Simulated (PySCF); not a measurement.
What settings do to a single point of [Dy(ox)]+

The sound run of [Dy(ox)]+ (singlet in the valence; each metal's 4f electrons, 9 of them, lie in its core potential, out of spins and levels) uses PySCF 2.14.0, RKS PBE0, Dy lcecp-1-SVP with ECP55, O def2-SVP, C def2-SVP; non-relativistic Hamiltonian with scalar-relativistic core potentials where named; density fitting; no spin-orbit coupling, grid (50, 194), threshold 1e-8 Eh and 55 cycles, at the relaxed geometry:

```xyz
7

Dy    0.0000    0.0000   -0.7259
O     1.2495    0.0000    0.8249
O    -1.2495    0.0000    0.8249
C     0.7850    0.0000    2.1188
C    -0.7850    0.0000    2.1188
O     1.4509    0.0000    3.0880
O    -1.4509    0.0000    3.0880
```

There Dy1 has a Mulliken charge of 1.52 e and the dipole about the centre of mass is 11.18 D. Each run below changes one thing and starts from free metal ions and neutral atoms unless it says otherwise; with 55 cycles, smearing, a level shift and second-order steps follow where DIIS fails, and their cycles count. Energy shifts count from the sound run. On f atoms grids over 110 angular points are at least (60, 302).

| change | outcome | cycles | energy shift (eV) | largest force component (eV/Å) | charge on Dy1 (e) | dipole about the centre of mass (D) |
| --- | --- | --- | --- | --- | --- | --- |
| cycle limit 8 | not converged | 8 | – | – | – | – |
| all coordinates × 1.05 | converged | 11 | 0.84 | 4.63 | 1.59 | 12.03 |
| threshold 0.0001 | converged | 8 | 0.0000 | 0.01 | 1.52 | 11.18 |
| grid (30, 86) | converged | 10 | 0.0161 | 0.27 | 1.52 | 11.18 |

Problem. How does the run with this change end: start from the bare core Hamiltonian, limit 71 cycles?

Solution. outcome converged, cycles 15, energy shift (eV) 0.0000, largest force component (eV/Å) 0.01, charge on Dy1 (e) 1.52, dipole about the centre of mass (D) 11.18.

Forces carry noise of the integration grid, about 0.01 to 0.03 eV/Å.

An lcecp potential fixes the number of 4f electrons, so in runs with it no electron can move into or out of that shell.

Time and hardware: 7 timed runs behind this (inputs of 7 atoms; 1 unconverged or failed) lasted 1.7 to 34 s of wall time each (median 4.6 s), on 2 threads of Arm Neoverse V2. The hosts were shared with other jobs, which can slow a run.
